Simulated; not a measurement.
Valence configurations of Cf2+ (all share [Rn]). All-electron calculation, Dirac Kohn-Sham, PBE, spin-unpolarised, spherical densities, finite nucleus; open shells fill j = l - 1/2 first; Fermi nuclear charge, rms radius 5.84 fm (estimated from 0.836 A^(1/3) + 0.57 fm). Program: a radial shooting solver on a logarithmic mesh with Libxc functionals. Energies are relative to 5f10; eigenvalues in eV.

valence      E (eV)  e(5f5/2)  e(5f7/2)  e(6d3/2)  e(7p1/2)  e(7s1/2)
5f10          0.000   -18.876   -17.257         -         -         -
5f8 7p2      21.769   -32.867   -31.041         -   -14.864         -
5f9 7p1       8.326   -25.662   -23.939         -   -13.145         -
5f9 6d1       4.920   -22.847   -21.135   -14.949         -         -
5f9.5 7p0.5   3.559   -22.203   -20.532         -   -12.237         -
5f9.5 7s0.5   1.415   -21.690   -20.021         -         -   -16.226
5f9 7s1       3.823   -24.655   -22.935         -         -   -17.076
5f8 7s1 7p1  16.805   -31.914   -30.091         -   -14.383   -19.326
5f8 7s2      11.885   -30.941   -29.120         -         -   -18.777
5f9.5 6d0.5   2.149   -20.833   -19.168   -14.260         -         -

NIST lists [Rn] 5f10 as the ground configuration; this level of theory agrees among the configurations tried. The energies are those of spherical spin-averaged densities, not of single terms.

Cost: 10 timed runs behind this needed 0.23 to 0.27 s of wall time each (median 0.24 s), on one thread (processor not recorded).
